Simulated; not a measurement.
Species: Rn2+. Configuration: [Hg] 6p3 7p1 (not the ground configuration).

All-electron calculation, scalar-relativistic Kohn-Sham, LDA (Slater exchange, Perdew-Wang correlation), spin-polarised, spherical densities, point nucleus; open shells are filled with parallel spins first (spin-orbit coupling, left out, can overturn this in heavy ions). Program: a radial shooting solver on a logarithmic mesh with Libxc functionals.

Energy parts (hartree):
part                       energy
total                 -23542.5809
kinetic                27012.7604
electron-nucleus      -59021.9373
Hartree                 8873.1609
exchange-correlation    -406.5648

Orbitals (lengths in bohr, moments of r in powers of bohr):
| orbital | occ. | eigenvalue (hartree) | <r^4> |
|---|---|---|---|
| 1s up | 1 | -3623.593 | 2.781e-07 |
| 1s down | 1 | -3623.590 | 2.781e-07 |
| 2s up | 1 | -660.6515 | 0.00003934 |
| 2s down | 1 | -660.6498 | 0.00003934 |
| 2p up | 3 | -560.3261 | 0.00003378 |
| 2p down | 3 | -560.3236 | 0.00003378 |
| 3s up | 1 | -162.7170 | 0.001401 |
| 3s down | 1 | -162.7148 | 0.001401 |
| 3p up | 3 | -134.3650 | 0.001601 |
| 3p down | 3 | -134.3626 | 0.001601 |
| 3d up | 5 | -107.2204 | 0.001229 |
| 3d down | 5 | -107.2182 | 0.001229 |
| 4s up | 1 | -39.47206 | 0.02962 |
| 4s down | 1 | -39.46868 | 0.02961 |
| 4p up | 3 | -30.19119 | 0.04026 |
| 4p down | 3 | -30.18754 | 0.04025 |
| 4d up | 5 | -20.01179 | 0.05240 |
| 4d down | 5 | -20.00779 | 0.05238 |
| 4f up | 7 | -8.90870 | 0.07190 |
| 4f down | 7 | -8.90442 | 0.07183 |
| 5s up | 1 | -8.34762 | 0.6179 |
| 5s down | 1 | -8.33856 | 0.6166 |
| 5p up | 3 | -5.62711 | 1.056 |
| 5p down | 3 | -5.61670 | 1.047 |
| 5d up | 5 | -2.63015 | 2.739 |
| 5d down | 5 | -2.61004 | 2.644 |
| 6s up | 1 | -1.69573 | 17.98 |
| 6s down | 1 | -1.62375 | 17.64 |
| 6p up | 3 | -1.10004 | 41.10 |
| 6p down | 0 | -1.01878 | 42.35 |
| 6d up | 0 | -0.51900 | 211.9 |
| 6d down | 0 | -0.45389 | 255.9 |
| 7s up | 0 | -0.53326 | 436.2 |
| 7s down | 0 | -0.48570 | 486.4 |
| 7p up | 1 | -0.38819 | 964.5 |
| 7p down | 0 | -0.34973 | 1144 |

The highest occupied level is 7p up at -10.563 eV. The configuration is held as typed, so some empty levels lie below it. Summed over all electrons, <r^2> = 75.34 bohr^2, which gives a Langevin (diamagnetic) susceptibility term of -59.7 x 10^-6 cm^3/mol. The density falls to 0.001 e/bohr^3 at r = 4.95 bohr. Spin moment in Bohr magnetons: 4.

The run behind this needed 0.47 s of wall time on one thread (processor not recorded).
